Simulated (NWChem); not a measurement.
InNH6; SMILES of its parts N.[InH3]

```xyz
8

In     0.0000     0.0000    -0.3991
H      1.2344     1.2344    -0.5874
H      0.4518    -1.6862    -0.5874
H     -1.6862     0.4518    -0.5874
N      0.0000     0.0000     2.0184
H     -0.6761    -0.6761     2.3970
H     -0.2475     0.9236     2.3970
H      0.9236    -0.2475     2.3970
```
Atoms are numbered in this order, from 1.

All runs: NWChem. All runs use the structure optimised with PBE-D3(BJ)/def2-SVP (def2 core potentials past Kr).

Question: Predict the results for PBE0/STO-3G (all-electron, non-relativistic). Quantities: highest occupied level (eV); orbital gap (eV); dipole (D).

Answer: 
```
Property                     Result
---------------------------  ------
highest occupied level (eV)   -3.39
orbital gap (eV)               8.89
dipole (D)                     5.58
```
